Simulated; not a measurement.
Reaction (ligand exchange at a Ga–F bond): `[CH3][Ga]([F])[SH]` + NH₃ → `[CH3][Ga]([NH2])[SH]` + H–F

Gas-phase electronic energies from the program, PBE0-D4/def2-TZVP geometries. CBS: MP2 limit from def2 TZ/QZ plus the TZ coupled-cluster correction, frozen cores. This one scheme is used for every species. DFT in def2-TZVPP. For Ga outer-core shells are correlated without core-valence functions, which leaves a few kJ/mol of doubt a bond. Scalar relativity is left out up to krypton. One conformer a species, not always the lowest.

`[CH3][Ga]([F])[SH]`:

Z-matrix (Å, degrees):
```
C
Ga 1 1.946
H 1 1.091 2 109.3
H 1 1.089 2 111.6 3 -121.0
H 1 1.092 2 109.3 3 118.1
F 2 1.759 1 118.2 3 -58.5
S 2 2.191 1 131.0 3 121.5
H 7 1.344 2 93.2 1 0.0
```

NH₃:

Cartesian coordinates in Å:
```
N -0.081 -0.113 -0.245
H -0.369 -0.680 0.543
H 0.926 -0.016 -0.189
H -0.476 0.809 -0.108
```

`[CH3][Ga]([NH2])[SH]`:

```xyz
10

C     0.607   -1.344   -0.988
Ga   -0.144    0.238   -0.120
N    -0.069    0.506    1.673
S    -1.144    1.812   -1.311
H     0.447   -1.312   -2.066
H     1.680   -1.407   -0.798
H     0.142   -2.250   -0.593
H    -0.446    1.309    2.145
H     0.360   -0.140    2.313
H    -1.433    2.589   -0.254
```

H–F:

Cartesian coordinates in Å:
```
F -0.169 0.344 0.254
H 0.169 -0.344 -0.254
```

```json
{"level": "r2SCAN-D4", "ΔE (kJ/mol)": "62.8", "difference from CCSD(T)/CBS": "14.9"}
{"level": "B97M-V", "ΔE (kJ/mol)": "70.9", "difference from CCSD(T)/CBS": "23.0"}
{"level": "PBE0-D4", "ΔE (kJ/mol)": "54.9", "difference from CCSD(T)/CBS": "7.0"}
{"level": "r2SCANh-D4", "ΔE (kJ/mol)": "60.9", "difference from CCSD(T)/CBS": "13.0"}
{"level": "B2PLYP", "ΔE (kJ/mol)": "61.9", "difference from CCSD(T)/CBS": "14.0"}
{"level": "r2SCANh", "ΔE (kJ/mol)": "62.1", "difference from CCSD(T)/CBS": "14.2"}
{"level": "r2SCAN0", "ΔE (kJ/mol)": "59.6", "difference from CCSD(T)/CBS": "11.7"}
{"level": "CAM-B3LYP", "ΔE (kJ/mol)": "64.6", "difference from CCSD(T)/CBS": "16.7"}
{"level": "HF/def2-SVP", "ΔE (kJ/mol)": "73.6", "difference from CCSD(T)/CBS": "25.7"}
{"level": "MP2/def2-TZVPP", "ΔE (kJ/mol)": "48.9", "difference from CCSD(T)/CBS": "1.0"}
{"level": "CCSD(T)/CBS", "ΔE (kJ/mol)": "47.9", "difference from CCSD(T)/CBS": "0"}
```

Largest T1 diagnostic among the species: 0.013.

At CCSD(T), def2-SVP lies +18.9 kJ/mol from the extrapolated value and def2-TZVPP +4.4 kJ/mol. From PBE to PBE0 (25 % exact exchange), in def2-TZVPP and without D4, ΔE moves by −4.2 kJ/mol.

CCSD(T)/CBS has its own doubt, a few kJ/mol and more with outer-core shells, so smaller differences from it don't rank the levels.

Wall-clock times of runs on species here (2 to 10 atoms): PBE0-D4/def2-TZVPP single point (4 runs), 0.15 to 4.2 s each on 2 to 4 threads; CCSD(T)/def2-TZVPP single point (4 runs), 0.25 to 82 s each on 2 to 4 threads, plus one NVIDIA H100 GPU for one of the runs; r2SCAN-D4/def2-TZVPP single point (4 runs), 0.5 to 6.5 s each on 2 to 4 threads; r2SCANh-D4/def2-TZVPP single point (4 runs), 0.45 to 6.5 s each on 2 to 4 threads; PBE0-D4/def2-TZVP relaxation (4 runs), 0.76 to 90 s each on 2 to 4 threads, plus one NVIDIA H100 GPU for one of the runs; PBE0-D4/def2-TZVP vibrational analysis (4 runs), 1.2 to 93 s each on 2 to 4 threads, plus one NVIDIA H100 GPU for one of the runs. They ran on AMD EPYC 7R13 or Arm Neoverse V1 (where recorded). Some hosts and some GPUs were shared with other jobs. The program was a development build.
